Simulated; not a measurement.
Reactions of `C[Si](C)(C)[CH2][Ga]([F])[F]`.

Isolated molecules relaxed with PBE0-D4/def2-TZVP; ΔE leaves out vibrations. CCSD(T)/CBS is the MP2 limit (def2-TZVPP, def2-QZVPP) plus CCSD(T) − MP2 in def2-TZVPP, frozen cores. This one scheme is used for every species. Functionals use def2-TZVPP. def2 core potentials past Kr. For Ga, In, Se outer-core shells are correlated without core-valence functions, which leaves a few kJ/mol of doubt a bond. Scalar relativity is left out up to krypton. Each species was taken in one conformer, which may not be the lowest.

| reaction | PBE0-D4 (kJ/mol) | CCSD/CBS(def2) (kJ/mol) | PBE-D4 (kJ/mol) |
| --- | --- | --- | --- |
| `C[Si](C)(C)[CH2][Ga]([F])[F]` + `C[O][In]([Cl])[Cl]` → `C[O][Ga]([F])[F]` + `C[Si](C)(C)[CH2][In]([Cl])[Cl]` | -16 | -17 | -11 |
| `C[Si](C)(C)[CH2][Ga]([F])[F]` + `CC(C)(C)C[Si](C)(F)F` → `C[Si](C)(C)C[Si](C)(F)F` + `CC(C)(C)[CH2][Ga]([F])[F]` | -6 | -7 | -7 |
| `C[Si](C)(C)[CH2][Ga]([F])[F]` + `NBCl` → `[NH2][Ga]([F])[F]` + `C[Si](C)(C)CBCl` | 97 | 93 | 100 |
| `C[Si](C)(C)[CH2][Ga]([F])[F]` + CH₄ → `C[SiH](C)C` + `C[CH2][Ga]([F])[F]` | 79 | 76 | 78 |
| `C[Si](C)(C)[CH2][Ga]([F])[F]` + `C#[C][In]([Cl])[Cl]` → `C#[C][Ga]([F])[F]` + `C[Si](C)(C)[CH2][In]([Cl])[Cl]` | -1 | -3 | -2 |
| `C[Si](C)(C)[CH2][Ga]([F])[F]` + `C[Si](C)(C)O` → `C[Si](C)(C)O[Si](C)(C)C` + `[CH3][Ga]([F])[F]` | -105 | -113 | -99 |
| `C[Si](C)(C)[CH2][Ga]([F])[F]` → `C[CH2][Ga]([F])[F]` + `C[Si]C` | 313 | 300 | 299 |
| `C[Si](C)(C)[CH2][Ga]([F])[F]` + `C[SiH](F)F` → `C[Si](C)(C)C[Si](C)(F)F` + `[F][GaH][F]` | -8 | 0 | -7 |
| `C[Si](C)(C)[CH2][Ga]([F])[F]` + `C[SeH]` → `C[Se][Ga]([F])[F]` + `C[Si](C)(C)C` | -78 | -75 | -77 |
| `C[Si](C)(C)[CH2][Ga]([F])[F]` + `CN(C)N` → `CN(C)N[Si](C)(C)C` + `[CH3][Ga]([F])[F]` | -38 | -42 | -36 |

**Question.** Give the CCSD(T)/CBS values in the same order. (Best estimate.)

**Answer.** The calculation gave: -17, -7, 94, 80, -4, -110, 305, 1, -74, -41 kJ/mol.

Largest T1 diagnostic: 0.015, for `C[O][In]([Cl])[Cl]`.

Wall-clock times of runs on species here (4 to 27 atoms): PBE-D4/def2-TZVPP single point (26 runs), 0.3 to 12 s each on 2 to 6 threads, plus one NVIDIA H100 GPU for 9 of the runs; PBE0-D4/def2-TZVP vibrational analysis (16 runs), 1.7 s to 5.2 min each on 2 to 4 threads, plus one NVIDIA H100 GPU for one of the runs. They ran on various AMD EPYC and Arm Neoverse processors (where recorded). Some hosts and some GPUs were shared with other jobs. The program was a development build.
